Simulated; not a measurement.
CF2, SMILES `F[C]F` (charge 0, multiplicity 3), the lowest triplet; the ground state is a singlet.

Z-matrix (Å, degrees):
```
C
F 1 1.3085
F 1 1.3085 2 119.50
```
Charge 0, spin multiplicity 3.

### Question
Give the CASSCF energy and the corrected energy for frozen-core fic-MRCISD+Q@CASSCF(2e,2o)/cc-pVTZ // PBE0-D3(BJ)/def2-TZVP.

### Answer

| Quantity | Result |
|---|---|
| CASSCF energy | -236.6996 Ha |
| corrected energy | -237.3121 Ha |
| weight of the reference | 0.910 |
